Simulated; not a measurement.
Values are calculated unless marked as measured or tabulated.
Species: Po III. Configuration: [Hg] 6p2 (the NIST ground configuration). Code: a radial shooting solver on a logarithmic mesh with Libxc functionals. Model: Dirac Kohn-Sham, PBEsol, spin-unpolarised, spherical densities, finite nucleus; open shells are shared between the two j in proportion to 2j + 1; Fermi nuclear charge, rms radius 5.5628 fm.

Normalised radial functions P(r) = r R(r) (large component), r in bohr:

r,5d5/2,6s1/2,6p1/2
0.0009396,0.0000,0.0391,0.0046
0.001094,0.0000,0.0434,0.0054
0.001263,0.0000,0.0478,0.0062
0.001471,0.0000,0.0528,0.0072
0.001712,0.0000,0.0581,0.0085
0.001993,0.0001,0.0636,0.0100
0.00232,0.0001,0.0693,0.0117
0.002701,0.0001,0.0750,0.0139
0.003145,0.0002,0.0805,0.0164
0.003661,0.0003,0.0857,0.0195
0.004262,0.0005,0.0902,0.0232
0.004922,0.0007,0.0935,0.0273
0.00573,0.0011,0.0954,0.0325
0.00667,0.0017,0.0953,0.0387
0.007765,0.0026,0.0925,0.0459
0.00904,0.0040,0.0863,0.0542
0.01052,0.0060,0.0759,0.0636
0.01225,0.0089,0.0609,0.0741
0.01426,0.0131,0.0407,0.0852
0.0166,0.0193,0.0154,0.0967
0.01918,0.0274,-0.0129,0.1069
0.02232,0.0394,-0.0460,0.1161
0.02599,0.0558,-0.0799,0.1219
0.03026,0.0777,-0.1113,0.1223
0.03522,0.1062,-0.1352,0.1151
0.041,0.1419,-0.1461,0.0980
0.04774,0.1849,-0.1386,0.0692
0.05557,0.2335,-0.1085,0.0286
0.06469,0.2841,-0.0551,-0.0219
0.07471,0.3281,0.0130,-0.0741
0.08698,0.3612,0.0929,-0.1257
0.1013,0.3691,0.1638,-0.1621
0.1179,0.3387,0.2043,-0.1708
0.1372,0.2597,0.1950,-0.1419
0.1598,0.1289,0.1263,-0.0729
0.186,-0.0449,0.0067,0.0268
0.2165,-0.2377,-0.1342,0.1345
0.2521,-0.4117,-0.2502,0.2181
0.2911,-0.5185,-0.2931,0.2454
0.3389,-0.5316,-0.2379,0.1995
0.3945,-0.4211,-0.0828,0.0789
0.4593,-0.1932,0.1295,-0.0883
0.5347,0.1171,0.3276,-0.2532
0.6225,0.4529,0.4363,-0.3617
0.7246,0.7507,0.4053,-0.3718
0.8436,0.9568,0.2282,-0.2685
0.9821,1.0419,-0.0534,-0.0693
1.134,1.0119,-0.3508,0.1686
1.32,0.8890,-0.6229,0.4195
1.537,0.7117,-0.7956,0.6215
1.789,0.5205,-0.8447,0.7410
2.083,0.3469,-0.7799,0.7656
2.425,0.2091,-0.6357,0.7030
2.823,0.1126,-0.4580,0.5774
3.287,0.0532,-0.2897,0.4232
3.826,0.0217,-0.1594,0.2753
4.419,0.0079,-0.0786,0.1628
5.144,0.0023,-0.0315,0.0812
5.989,0.0005,-0.0104,0.0343
6.972,0.0001,-0.0027,0.0119
8.117,0.0000,-0.0005,0.0033

5d5/2: eigenvalue -49.958 eV, 2 radial nodes at r = 0.179, 0.506 bohr, <r> = 1.19 bohr, 90 % of the charge inside 1.77 bohr. 6s1/2: eigenvalue -33.962 eV, 5 radial nodes at r = 0.0180, 0.0728, 0.187, 0.420, 0.957 bohr, <r> = 1.97 bohr, 90 % of the charge inside 2.83 bohr. 6p1/2: eigenvalue -23.599 eV, 4 radial nodes at r = 0.0607, 0.179, 0.425, 1.03 bohr, <r> = 2.29 bohr, 90 % of the charge inside 3.33 bohr.

Run time: the run behind this needed 0.13 s of wall time on one thread (processor not recorded).
